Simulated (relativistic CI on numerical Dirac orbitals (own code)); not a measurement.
**Line list: Electric-dipole lines, Fm⁹³⁺**

Method of calculation: Dirac-Coulomb-Breit CI, orbitals from a KLI potential per configuration, model QED (radiative potential, 1s self-energy scaled to tabulated hydrogen-like ionisation energies), unscaled Slater integrals (own radial code, finite nucleus).

Configuration list (outside the closed core 1s2): 2s²2p³, 2s2p⁴, 2p⁵, 2s²2p²3s, 2s²2p²3p, 2s²2p²3d, 2p⁴3s, 2p⁴3p, 2p⁴3d, 2s2p³3s, 2s2p³3p, 2s2p³3d, 2s²2p²4s, 2s²2p²4p, 2s²2p²4d, 2s²2p²4f, 2s²2p3s², 2s²2p3s3p, 2s²2p3s3d, 2s²2p²5s, 2s²2p3p², 2s²2p²5p, 2s²2p²5d, 2s²2p²5f, 2s²2p²5g, 2s²2p3p3d, 2s2p³4s, 2s2p²3s², 2s²2p3d², 2s2p³4p, 2s2p³4d, 2s2p³4f, 2s2p²3s3p, 2s2p²3s3d, 2s2p²3p², 2s2p²3p3d. Levels of other configurations are missing.

| λ vac (nm) | Lower | Upper | A (s⁻¹) | gf | Branching (%) |
| --- | --- | --- | --- | --- | --- |
| 0.05165 | 2s²2p³ ²D°5/2 [3] | 2s²2p²3d ²F7/2 [162] | 4.90e+15 | 1.57e+00 | 99.3 |
| 0.05186 | 2s²2p³ ²P°3/2 [1] | 2s²2p²3d ²D5/2 [50] | 6.80e+15 | 1.64e+00 | 95.2 |
| 0.06767 | 2s2p⁴ ²D5/2 [10] | 2s2p³3d ²F°7/2 [293] | 4.87e+15 | 2.67e+00 | 92.9 |
| 0.06780 | 2s²2p³ ²P°3/2 [8] | 2s²2p²3d ²P3/2 [212] | 7.05e+15 | 1.94e+00 | 99.2 |
| 0.06780 | 2s²2p³ ⁴S°3/2 [2] | 2s²2p²3d ²D5/2 [66] | 4.29e+15 | 1.77e+00 | 74.8 |
| 0.06781 | 2s²2p³ ²P°3/2 [8] | 2s²2p²3d ²D5/2 [211] | 5.67e+15 | 2.34e+00 | 98.5 |
| 0.06786 | 2s²2p³ ²D°5/2 [3] | 2s²2p²3d ²F7/2 [67] | 8.24e+15 | 4.55e+00 | 100.0 |
| 0.06790 | 2s²2p³ ⁴S°3/2 [2] | 2s²2p²3d ²F5/2 [62] | 3.35e+15 | 1.39e+00 | 71.8 |
| 0.06799 | 2s2p⁴ ²D3/2 [12] | 2s2p³3d ²D°5/2 [302] | 8.15e+15 | 3.39e+00 | 90.2 |
| 0.06808 | 2s2p⁴ ⁴P5/2 [5] | 2s2p³3d ⁴D°7/2 [82] | 6.98e+15 | 3.88e+00 | 99.3 |
| 0.06808 | 2s²2p³ ²P°3/2 [1] | 2s²2p²3d ²D5/2 [18] | 5.18e+15 | 2.16e+00 | 100.0 |
| 0.06810 | 2s2p⁴ ⁴P5/2 [5] | 2s2p³3d ²D°5/2 [81] | 3.92e+15 | 1.64e+00 | 84.0 |
| 0.06810 | 2s2p⁴ ²D5/2 [10] | 2s2p³3d ²D°5/2 [284] | 6.38e+15 | 2.66e+00 | 90.9 |
| 0.06814 | 2s2p⁴ ⁴P3/2 [9] | 2s2p³3d ⁴D°5/2 [276] | 5.29e+15 | 2.21e+00 | 92.7 |
| 0.06817 | 2s2p⁴ ²D5/2 [10] | 2s2p³3d ²F°7/2 [282] | 4.46e+15 | 2.48e+00 | 96.3 |
| 0.06820 | 2s2p⁴ ²P3/2 [7] | 2s2p³3d ²D°5/2 [86] | 7.34e+15 | 3.07e+00 | 94.8 |
| 0.06831 | 2p⁵ ²P°3/2 [13] | 2p⁴3d ²D5/2 [313] | 6.62e+15 | 2.78e+00 | 91.9 |
| 0.19530 | 2s²2p²3d ²D3/2 [17] | 2s²2p²4f ²F°5/2 [56] | 9.99e+14 | 3.43e+00 | 91.5 |
| 0.20596 | 2s²2p²3d ²D5/2 [18] | 2s²2p²4f ²F°7/2 [57] | 1.04e+15 | 5.31e+00 | 95.5 |
| 0.45234 | 2s²2p²4f ²F°7/2 [57] | 2s²2p²5g ²G9/2 [96] | 3.31e+14 | 1.01e+01 | 97.4 |

Terms are leading LS components. Brackets give the number of a level in order of energy, since labels repeat. The list gives strong lines, with weight on those to low levels, without lines whose two gauges differ by over a factor of 2.5, among the lowest 315 of 1461 levels, so that lines to higher ones, which can be the strongest, are missing. Levels whose partners in the same complex of configurations lie outside the list can be far off, and so can their lines. Rates are taken at the computed energies, electric ones in the length gauge.

At this charge energies of transitions that change n are usually good to better than 1 %, and those within a shell (Δn = 0) to a few per cent.

LS names give the leading component of a level, which can be under half, so a name can repeat, a term be missing and a line seem to break the LS rules.

Time and hardware: the calculation behind this needed 2.8 s (wall time) on one thread (processor not recorded).
